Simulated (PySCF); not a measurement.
Isomers of C6H5NO.

All values: PBE0/pcSseg-1 (PySCF) at GFN2-xTB geometries, gas phase, one conformer each.

(1) Rank by the lowest Hirshfeld charge on any atom, lowest value first.
A. `CC(=O)C#CCC#N`
B. `[O:1]=[N:2][c:3]1[cH:4][cH:5][cH:6][cH:7][cH:8]1` with O1–N2–C3–C4 180°
C. `[CH2:1]=[C:2]([C:3]#[N:4])[C:5]([CH3:6])=[C:7]=[O:8]` with C1–C2–C5–C6 0°

(2) Rank by LUMO energy, highest first.
A. `[O:1]=[CH:2][c:3]1[cH:4][cH:5][n:6][cH:7][cH:8]1` with O1–C2–C3–C4 180°
B. `[O:1]=[CH:2][c:3]1[cH:4][cH:5][cH:6][n:7][cH:8]1` with O1–C2–C3–C4 0°
C. `[CH:1]#[C:2][CH2:3][C:4](=[O:5])[CH2:6][C:7]#[N:8]` with C2–C3–C4–O5 -141°, C3–C4–C6–C7 50°
D. `[O:1]=[N:2][c:3]1[cH:4][cH:5][cH:6][cH:7][cH:8]1` with O1–N2–C3–C4 180°
E. `CC(=O)C#CCC#N`
F. `[CH2:1]=[C:2]([C:3]#[N:4])[C:5]([CH3:6])=[C:7]=[O:8]` with C1–C2–C5–C6 0°

(3) Rank by the highest IAO charge on any atom, lowest value first.
A. `[O:1]=[N:2][c:3]1[cH:4][cH:5][cH:6][cH:7][cH:8]1` with O1–N2–C3–C4 180°
B. `CC(=O)C#CCC#N`
C. `[O:1]=[CH:2][c:3]1[cH:4][cH:5][cH:6][cH:7][n:8]1` with O1–C2–C3–C4 0°
D. `[CH2:1]=[C:2]([C:3]#[N:4])[C:5]([CH3:6])=[C:7]=[O:8]` with C1–C2–C5–C6 0°
E. `[CH:1]#[C:2][CH2:3][C:4](=[O:5])[CH2:6][C:7]#[N:8]` with C2–C3–C4–O5 -141°, C3–C4–C6–C7 50°

Results:

(1) A (-0.220 e), C (-0.210 e), B (-0.141 e).

(2) C (-1.44 eV), F (-1.62 eV), E (-1.89 eV), B (-2.24 eV), A (-2.44 eV), D (-2.93 eV).

(3) A (+0.177 e), C (+0.249 e), B (+0.380 e), E (+0.415 e), D (+0.452 e).

All values together:

| SMILES | μ (D) | HOMO (eV) | LUMO (eV) | lowest IAO charge (e) | highest IAO charge (e) | lowest Hirshfeld charge (e) | highest Hirshfeld charge (e) |
| --- | --- | --- | --- | --- | --- | --- | --- |
| C#CCC(=O)CC#N | 2.54 | -7.98 | -1.44 | -0.370 (O) | +0.415 (C) | -0.217 (N) | +0.192 (C) |
| O=Cc1cccnc1 | 1.69 | -7.61 | -2.24 | -0.391 (O) | +0.252 (C) | -0.221 (O) | +0.121 (C) |
| O=Nc1ccccc1 | 4.12 | -6.48 | -2.93 | -0.278 (O) | +0.177 (H) | -0.141 (O) | +0.059 (H) |
| C=C(C#N)C(C)=C=O | 4.91 | -6.89 | -1.62 | -0.404 (C) | +0.452 (C) | -0.210 (N) | +0.212 (C) |
| O=Cc1ccncc1 | 1.75 | -7.78 | -2.44 | -0.379 (O) | +0.255 (C) | -0.210 (O) | +0.127 (C) |
| CC(=O)C#CCC#N | 1.13 | -8.04 | -1.89 | -0.473 (C) | +0.380 (C) | -0.220 (O) | +0.173 (C) |
| O=Cc1ccccn1 | 3.79 | -7.56 | -2.19 | -0.390 (O) | +0.249 (C) | -0.220 (O) | +0.120 (C) |

Conformers: `[CH:1]#[C:2][CH2:3][C:4](=[O:5])[CH2:6][C:7]#[N:8]` with C2–C3–C4–O5 -141°, C3–C4–C6–C7 50°; `[O:1]=[CH:2][c:3]1[cH:4][cH:5][cH:6][n:7][cH:8]1` with O1–C2–C3–C4 0°; `[O:1]=[N:2][c:3]1[cH:4][cH:5][cH:6][cH:7][cH:8]1` with O1–N2–C3–C4 180°; `[CH2:1]=[C:2]([C:3]#[N:4])[C:5]([CH3:6])=[C:7]=[O:8]` with C1–C2–C5–C6 0°; `[O:1]=[CH:2][c:3]1[cH:4][cH:5][n:6][cH:7][cH:8]1` with O1–C2–C3–C4 180°; `[O:1]=[CH:2][c:3]1[cH:4][cH:5][cH:6][cH:7][n:8]1` with O1–C2–C3–C4 0°.

Time and hardware: 7 timed runs behind this (PBE0/pcSseg-1 NMR shielding; inputs of 13 atoms) needed 12 to 33 s of wall time each (median 25 s), on one thread of various AMD EPYC and Intel Xeon processors (where recorded). Some hosts were shared, so the times are rough.
